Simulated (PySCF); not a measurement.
How methods differ on the ionisation energy of No⁸¹⁺

No⁸¹⁺ [Ar] 3d3 [3d3/2^3, M_J = 3/2] → No⁸²⁺ [Ar] 3d2 [3d3/2^2, M_J = 2], as a difference of total energies. Computed with PySCF 2.14 in an uncontracted even-tempered set (14 s from 34 bohr⁻², ratio 2.8; 13 p from 44 bohr⁻², ratio 2.8; 8 d from 44 bohr⁻², ratio 2.8; 3 f from 140 bohr⁻², ratio 3), with the two-component X2C-1e Hamiltonian. Correlated levels: [Ne] frozen; the 68 highest virtual spinors dropped. "Screened" scales the spin-orbit matrix elements by Boettger's factors to mimic the two-electron term; Breit and QED terms are absent.

```json
{"method": "GHF (spin-free)", "ionisation energy (eV)": "11237.1"}
{"method": "GMP2 (spin-free)", "ionisation energy (eV)": "11237.0"}
{"method": "GHF (screened spin-orbit)", "ionisation energy (eV)": "11415.9"}
{"method": "GMP2 (screened spin-orbit)", "ionisation energy (eV)": "11416.8"}
```

Breit and QED terms and the two-electron picture change are absent.

The spin-free rows relax to the high-spin LS determinant and lack the spin-orbit shift.

The labels give the starting determinants; with spin-orbit coupling the two ends relaxed to ⟨J²⟩ = 3.75, ⟨L²⟩ = 7.58, ⟨S²⟩ = 2.24 and ⟨J²⟩ = 6.00, ⟨L²⟩ = 10.19, ⟨S²⟩ = 1.72.

For comparison: 11410 ± 160 eV (theoretical estimate listed by NIST; NIST Atomic Spectra Database, ionization energies).
